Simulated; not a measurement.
One change: `C=[CH][Ga]([F])[F]` becomes `C=[CH][Al]([F])[F]`.

PBE0-D4/def2-TZVP geometries, multiplicity 1. Each molecule was computed in one conformer, which needn't be the lowest.

Scalar relativity is left out up to krypton.

| property | `C=[CH][Ga]([F])[F]` |
| --- | --- |
| LUMO energy (ωB97M-V/def2-TZVPP) / eV | 0.23 |
| LUMO energy (PBE/def2-TZVPP) / eV | -2.63 |
| HOMO–LUMO gap (ωB97M-V/def2-TZVPP) / eV | 11.44 |
| ideal-gas entropy at 298 K and 1 bar (rigid rotor, harmonic PBE0-D4/def2-TZVP) / J/(mol·K) | 347 |
| HOMO–LUMO gap (PBE0/def2-TZVPP) / eV | 7.22 |
| zero-point energy (PBE0-D4/def2-TZVP) / kJ/mol | 121.6 |

(1) Give the same properties after the change, and the shifts. (Best estimate.)

Results:

(1) The calculation gave: 
```tsv
property	`C=[CH][Al]([F])[F]`	shift
LUMO energy (ωB97M-V/def2-TZVPP) / eV	0.58	0.35
LUMO energy (PBE/def2-TZVPP) / eV	-2.29	0.34
HOMO–LUMO gap (ωB97M-V/def2-TZVPP) / eV	11.40	-0.04
ideal-gas entropy at 298 K and 1 bar (rigid rotor, harmonic PBE0-D4/def2-TZVP) / J/(mol·K)	334	-13
HOMO–LUMO gap (PBE0/def2-TZVPP) / eV	7.21	-0.01
zero-point energy (PBE0-D4/def2-TZVP) / kJ/mol	124.3	2.7
```

Positive LUMOs are unbound, so they and the gaps depend on the basis.

Wall-clock times of runs on species here (8 atoms): PBE0-D4/def2-TZVPP single point (2 runs), 1.3 to 3 s each; PBE0-D4/def2-TZVP vibrational analysis (2 runs), 58 s to 1.9 min each. They ran on 2 to 4 threads of Intel Xeon 6975P-C (where recorded). Some hosts were shared with other jobs. The program was a development build.
